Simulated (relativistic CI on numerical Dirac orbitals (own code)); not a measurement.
# One change at a time: Pa XXV

Base calculation: Dirac-Coulomb-Breit CI, orbitals from a KLI potential per configuration, a model potential for QED, unscaled Slater integrals.

Configurations in the expansion (outside the closed core [Kr] 4d10): 4f¹⁴5s²5p⁵, 4f¹⁴5s5p⁶, 4f¹⁴5s²5p⁴5d, 4f¹⁴5s5p⁵5d, 4f¹⁴5s²5p⁴5f, 4f¹³5s²5p⁶, 4f¹⁴5s5p⁵5f, 4f¹⁴5s²5p⁴5g, 4f¹⁴5p⁶5d, 4f¹⁴5s²5p⁴6s, 4f¹⁴5s5p⁴5d², 4f¹⁴5s5p⁵5g, 4f¹⁴5s²5p³5d5f, 4f¹⁴5p⁵5d², 4f¹⁴5p⁴5d³, 4f¹⁴5p⁴5d²5f, 4f¹³5p⁶5d². Double excitations out of closed p, d and f shells are left out; levels of such configurations are missing from the list, as are those of other unlisted configurations, and high levels can miss mixing partners. These lack a partner that the ground configuration has and come out too high: 4f¹⁴5s²5p⁴5g, 4f¹⁴5s²5p⁴6s.

Variants: (1) configuration mixing switched off; (2) only the first 3 configurations. Shifts of the energy above 4f¹⁴5s²5p⁵ ²P°3/2, in cm⁻¹, for the lowest level and the first level of each name with at least 55 % of one term (blank where a level changes its place among those of its configuration and J or its character, or is not in the variant):

```
               Level     Base    Δ(1)    Δ(2)
   4f¹⁴5s²5p⁵ ²P°3/2        0       0       0
   4f¹⁴5s²5p⁵ ²P°1/2   489053   +2452   +2452
  4f¹⁴5s²5p⁴5d ²D3/2   823313   +7935   +7935
  4f¹⁴5s²5p⁴5d ⁴F9/2   852347   +8435   +8435
     4f¹⁴5s5p⁶ ²S1/2  1038342  +35195  +17762
  4f¹⁴5s²5p⁴5d ⁴D1/2  1220677  +10856  +11343
  4f¹⁴5s²5p⁴5d ²G7/2  1270871  +12556  +12556
  4f¹⁴5s²5p⁴5d ²G9/2  1353012  +11557  +11557
  4f¹⁴5s5p⁵5d ⁴P°1/2  1780944   -3289        
   4f¹³5s²5p⁶ ²F°7/2  1797919   -5785        
   4f¹³5s²5p⁶ ²F°5/2  1880953   -5958        
4f¹⁴5s²5p⁴5f ⁴G°11/2  1892377   -4069        
  4f¹⁴5s²5p⁴6s ⁴P5/2  1908420   -6862        
  4f¹⁴5s²5p⁴6s ²P3/2  1921595   -6639        
  4f¹⁴5s²5p⁴6s ²S1/2  1959853   -6720
```

At this charge energies of transitions that change n are usually good to better than 1 %, and those within a shell (Δn = 0) to a few per cent.

Ionisation energy from the two ground configurations alone: base 704.115 eV. The NIST ASD value (theoretical) is 720 eV. The gap of more than 2 % comes from missing correlation, or from a tabulated value that is itself an estimate.

LS names give the leading component of a level, which can be under half, so a name can repeat, a term be missing and a line seem to break the LS rules.

Cost: 3 timed runs behind this took 0.15 to 1.7 s of wall time each, on one thread of Intel Xeon 6975P-C (Granite Rapids). The hosts were shared, so the times are rough.
